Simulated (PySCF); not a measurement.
Isomers of C6H11NO2Si.

All values: PBE0/pcSseg-1 (PySCF) at GFN2-xTB geometries, gas phase, one conformer each.

(1) Rank by dipole moment, lowest first.
A. `[CH3:1][N:2]([CH3:3])[Si@@H:4]([OH:5])[c:6]1[cH:7][cH:8][o:9][cH:10]1` with C1–N2–Si4–O5 -40°, N2–Si4–O5–H -54°, N2–Si4–C6–C7 -122°
B. `[H]/[N:7]=[CH:6]\[C@H:5]([C:3]([O:2][CH3:1])=[O:4])[C@@H:8]1[CH2:9][SiH2:10]1` with C1–O2–C3–O4 0°, O2–C3–C5–C6 132°, C3–C5–C6–N7 27°, C3–C5–C8–C9 160°
C. `[CH3:1][CH:2]([CH3:3])[O:4][C@@:5]([SiH3:6])([C:7]#[N:8])[CH:9]=[O:10]` with C1–C2–O4–C5 -139°, C2–O4–C5–Si6 -168°, O4–C5–C9–O10 -175°
D. `[CH3:1]/[CH:2]=[C:3](/[C:4]#[N:5])[O:6][SiH2:7][CH2:8][O:9][CH3:10]` with C2–C3–O6–Si7 -179°, C3–O6–Si7–C8 180°, O6–Si7–C8–O9 -178°, Si7–C8–O9–C10 180°
E. `[CH3:1][O:2][Si@H:3]([OH:4])[n:5]1[cH:6][cH:7][cH:8][c:9]1[CH3:10]` with C1–O2–Si3–O4 -55°, O2–Si3–O4–H -171°, O2–Si3–N5–C6 123°
F. `[N:1]#[C:2][CH2:3][C@@H:4]1[O:5][CH2:6][CH2:7][SiH2:8][CH2:9][O:10]1` with C2–C3–C4–O5 -70°, C3–C4–O5–C6 119°, C4–O5–C6–C7 76°, O5–C6–C7–Si8 19°, C6–C7–Si8–C9 -73°

(2) Rank by the highest IAO charge on any atom, highest value first.
A. `[CH3:1][CH:2]([CH3:3])[O:4][C@@:5]([SiH3:6])([C:7]#[N:8])[CH:9]=[O:10]` with C1–C2–O4–C5 -139°, C2–O4–C5–Si6 -168°, O4–C5–C9–O10 -175°
B. `[NH2:1][C:2](=[O:3])/[CH:4]=[CH:5]/[C:6](=[O:7])[CH2:8][CH2:9][SiH3:10]` with H–N1–C2–O3 0° and 180°, N1–C2–C4–C5 179°, C4–C5–C6–O7 7°, C5–C6–C8–C9 163°, C6–C8–C9–Si10 45°
C. `[N:1]#[C:2][CH2:3][C@@H:4]1[O:5][CH2:6][CH2:7][SiH2:8][CH2:9][O:10]1` with C2–C3–C4–O5 -70°, C3–C4–O5–C6 119°, C4–O5–C6–C7 76°, O5–C6–C7–Si8 19°, C6–C7–Si8–C9 -73°
D. `[CH3:1][N:2]([CH3:3])[Si@@H:4]([OH:5])[c:6]1[cH:7][cH:8][o:9][cH:10]1` with C1–N2–Si4–O5 -40°, N2–Si4–O5–H -54°, N2–Si4–C6–C7 -122°
E. `[CH3:1][O:2][Si@H:3]([OH:4])[n:5]1[cH:6][cH:7][cH:8][c:9]1[CH3:10]` with C1–O2–Si3–O4 -55°, O2–Si3–O4–H -171°, O2–Si3–N5–C6 123°
F. `[CH3:1]/[CH:2]=[C:3](/[C:4]#[N:5])[O:6][SiH2:7][CH2:8][O:9][CH3:10]` with C2–C3–O6–Si7 -179°, C3–O6–Si7–C8 180°, O6–Si7–C8–O9 -178°, Si7–C8–O9–C10 180°

(3) Rank by the lowest IAO charge on any atom, lowest value first.
A. `[CH3:1][N:2]([CH3:3])[Si@@H:4]([OH:5])[c:6]1[cH:7][cH:8][o:9][cH:10]1` with C1–N2–Si4–O5 -40°, N2–Si4–O5–H -54°, N2–Si4–C6–C7 -122°
B. `[H]/[N:7]=[CH:6]\[C@H:5]([C:3]([O:2][CH3:1])=[O:4])[C@@H:8]1[CH2:9][SiH2:10]1` with C1–O2–C3–O4 0°, O2–C3–C5–C6 132°, C3–C5–C6–N7 27°, C3–C5–C8–C9 160°
C. `[CH3:1][CH:2]([CH3:3])[O:4][C@@:5]([SiH3:6])([C:7]#[N:8])[CH:9]=[O:10]` with C1–C2–O4–C5 -139°, C2–O4–C5–Si6 -168°, O4–C5–C9–O10 -175°
D. `[N:1]#[C:2][CH2:3][C@@H:4]1[O:5][CH2:6][CH2:7][SiH2:8][CH2:9][O:10]1` with C2–C3–C4–O5 -70°, C3–C4–O5–C6 119°, C4–O5–C6–C7 76°, O5–C6–C7–Si8 19°, C6–C7–Si8–C9 -73°
E. `[NH2:1][C:2](=[O:3])/[CH:4]=[CH:5]/[C:6](=[O:7])[CH2:8][CH2:9][SiH3:10]` with H–N1–C2–O3 0° and 180°, N1–C2–C4–C5 179°, C4–C5–C6–O7 7°, C5–C6–C8–C9 163°, C6–C8–C9–Si10 45°
F. `[CH3:1]/[N:2]=[CH:3]\[C:4](=[C:5]=[O:6])[CH2:7][SiH2:8][O:9][CH3:10]` with N2–C3–C4–C5 4°, C3–C4–C7–Si8 -79°, C4–C7–Si8–O9 61°, C7–Si8–O9–C10 -178°

Answers

(1) A (1.59 D), E (2.36 D), F (3.15 D), B (3.98 D), C (4.37 D), D (4.80 D).

(2) E (+1.430 e), D (+1.235 e), F (+1.026 e), C (+0.737 e), A (+0.667 e), B (+0.615 e).

(3) A (-0.789 e), F (-0.641 e), D (-0.565 e), E (-0.537 e), B (-0.522 e), C (-0.433 e).

All values together:

```csv
SMILES,μ (D),HOMO (eV),LUMO (eV),lowest IAO charge (e),highest IAO charge (e),lowest Hirshfeld charge (e),highest Hirshfeld charge (e)
C/N=C\C(=C=O)C[SiH2]OC,2.51,-6.44,-1.24,-0.641 (O),+1.016 (Si),-0.215 (O),+0.397 (Si)
C/C=C(/C#N)O[SiH2]COC,4.80,-7.23,-1.08,-0.588 (O),+1.026 (Si),-0.205 (N),+0.405 (Si)
CO[Si@H](O)n1cccc1C,2.36,-5.80,0.72,-0.792 (O),+1.430 (Si),-0.300 (O),+0.500 (Si)
N#CC[C@@H]1OCC[SiH2]CO1,3.15,-7.84,0.79,-0.565 (C),+0.737 (Si),-0.229 (N),+0.321 (Si)
[H]/N=C\[C@H](C(=O)OC)[C@@H]1C[SiH2]1,3.98,-6.73,-0.30,-0.522 (C),+0.615 (Si),-0.236 (O/N),+0.301 (Si)
CC(C)O[C@@]([SiH3])(C#N)C=O,4.37,-7.82,-1.54,-0.433 (C),+0.667 (Si),-0.209 (O),+0.341 (Si)
NC(=O)/C=C/C(=O)CC[SiH3],2.48,-7.75,-2.62,-0.537 (C),+0.615 (Si),-0.290 (O),+0.276 (Si)
CN(C)[Si@@H](O)c1ccoc1,1.59,-6.32,0.19,-0.789 (O),+1.235 (Si),-0.298 (O),+0.429 (Si)
```

Conformers: `[CH3:1]/[N:2]=[CH:3]\[C:4](=[C:5]=[O:6])[CH2:7][SiH2:8][O:9][CH3:10]` with N2–C3–C4–C5 4°, C3–C4–C7–Si8 -79°, C4–C7–Si8–O9 61°, C7–Si8–O9–C10 -178°; `[CH3:1]/[CH:2]=[C:3](/[C:4]#[N:5])[O:6][SiH2:7][CH2:8][O:9][CH3:10]` with C2–C3–O6–Si7 -179°, C3–O6–Si7–C8 180°, O6–Si7–C8–O9 -178°, Si7–C8–O9–C10 180°; `[CH3:1][O:2][Si@H:3]([OH:4])[n:5]1[cH:6][cH:7][cH:8][c:9]1[CH3:10]` with C1–O2–Si3–O4 -55°, O2–Si3–O4–H -171°, O2–Si3–N5–C6 123°; `[N:1]#[C:2][CH2:3][C@@H:4]1[O:5][CH2:6][CH2:7][SiH2:8][CH2:9][O:10]1` with C2–C3–C4–O5 -70°, C3–C4–O5–C6 119°, C4–O5–C6–C7 76°, O5–C6–C7–Si8 19°, C6–C7–Si8–C9 -73°; `[H]/[N:7]=[CH:6]\[C@H:5]([C:3]([O:2][CH3:1])=[O:4])[C@@H:8]1[CH2:9][SiH2:10]1` with C1–O2–C3–O4 0°, O2–C3–C5–C6 132°, C3–C5–C6–N7 27°, C3–C5–C8–C9 160°; `[CH3:1][CH:2]([CH3:3])[O:4][C@@:5]([SiH3:6])([C:7]#[N:8])[CH:9]=[O:10]` with C1–C2–O4–C5 -139°, C2–O4–C5–Si6 -168°, O4–C5–C9–O10 -175°; `[NH2:1][C:2](=[O:3])/[CH:4]=[CH:5]/[C:6](=[O:7])[CH2:8][CH2:9][SiH3:10]` with H–N1–C2–O3 0° and 180°, N1–C2–C4–C5 179°, C4–C5–C6–O7 7°, C5–C6–C8–C9 163°, C6–C8–C9–Si10 45°; `[CH3:1][N:2]([CH3:3])[Si@@H:4]([OH:5])[c:6]1[cH:7][cH:8][o:9][cH:10]1` with C1–N2–Si4–O5 -40°, N2–Si4–O5–H -54°, N2–Si4–C6–C7 -122°.

Time and hardware: 8 timed runs behind this (PBE0/pcSseg-1 NMR shielding; inputs of 21 atoms) took 60 s to 2 min of wall time each (median 84 s), on one thread of various Arm Neoverse processors. The hosts were shared, so the times are rough.
